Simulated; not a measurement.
Results of a calculation; reference values are marked as such.
Species: the mendelevium ion Md2+. Configuration: [Rn] 5f13. Level of theory: scalar-relativistic Kohn-Sham, SCAN, spin-polarised, spherical densities, finite nucleus; open shells are filled with parallel spins first (spin-orbit coupling, left out, can overturn this in heavy ions); meta-GGA in the generalised Kohn-Sham scheme; Fermi nuclear charge, rms radius 5.89 fm (estimated from 0.836 A^(1/3) + 0.57 fm) (a radial shooting solver on a logarithmic mesh with Libxc functionals).

Normalised radial functions P(r) = r R(r), r in bohr:

r	5d down	6p down
0.0004954	0.0000	0.0010
0.0006661	0.0000	0.0016
0.0008884	0.0000	0.0026
0.001194	0.0001	0.0041
0.001606	0.0002	0.0065
0.002142	0.0003	0.0101
0.00288	0.0007	0.0158
0.003841	0.0015	0.0242
0.005164	0.0033	0.0371
0.006943	0.0070	0.0558
0.00926	0.0143	0.0804
0.01245	0.0295	0.1119
0.01674	0.0590	0.1453
0.02232	0.1108	0.1690
0.03001	0.1992	0.1644
0.04035	0.3276	0.1059
0.05382	0.4708	-0.0129
0.07236	0.5636	-0.1622
0.09651	0.4779	-0.2346
0.1298	0.1061	-0.1188
0.1745	-0.4559	0.1606
0.2327	-0.7886	0.3261
0.3128	-0.4659	0.1107
0.4206	0.4585	-0.3377
0.561	1.2412	-0.4494
0.7542	1.3136	0.0185
1.014	0.8160	0.6659
1.352	0.3295	0.9355
1.818	0.0801	0.7677
2.425	0.0121	0.4254
3.261	0.0008	0.1490
4.384	0.0000	0.0305

5d down: eigenvalue -158.12 eV, 2 radial nodes at r = 0.138, 0.367 bohr, <r> = 0.728 bohr, 90 % of the charge inside 1.06 bohr. 6p down: eigenvalue -40.330 eV, 4 radial nodes at r = 0.0524, 0.149, 0.337, 0.748 bohr, <r> = 1.58 bohr, 90 % of the charge inside 2.30 bohr.

The calculation behind this took 0.34 s of wall time on one thread (processor not recorded).
